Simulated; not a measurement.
Reactions of C3H6O2 (`O=CCCO`).

Isolated molecules relaxed with PBE0-D4/def2-TZVP; ΔE leaves out vibrations. CCSD(T)/CBS adds triple-zeta CCSD(T) − MP2 to the extrapolated MP2 energy (def2 sets, frozen cores). This one scheme is used for every species. For Br outer-core shells are correlated without core-valence functions, which leaves a few kJ/mol of doubt a bond. Scalar relativity is left out up to krypton. Each species was taken in one conformer, which may not be the lowest.

Question: Order these by ΔE at CCSD(T)/CBS, lowest first. (Estimate.)
A. `O=CCCO` + `CC(O)F` → `CC(F)OCO` + acetaldehyde
B. `O=CCCO` + HBr → `O=CCCBr` + H₂O
C. `O=CCCO` → `C=C(O)OC`
D. `O=CCCO` → `C=C(O)CO`
E. `O=CCCO` + `S=CS` → `O=CSC=S` + ethanol
F. `O=CCCO` + `N[SiH3]` → `OCCN[SiH3]` + `C=O`
G. `O=CCCO` → `CCOC=O`

Answer: G (-0.62 eV), B (-0.38 eV), E (-0.11 eV), A (+0.04 eV), D (+0.15 eV), C (+0.32 eV), F (+0.62 eV).

Largest T1 diagnostic: 0.019, for `O=CSC=S`.

Wall-clock times of runs on species here: PBE0-D4/def2-TZVP vibrational analysis (10 runs), 0.8 s to 3.9 min each. They ran on 2 to 4 threads of various AMD EPYC, Arm Neoverse and Intel Xeon processors (where recorded). Some shared hosts; development build.
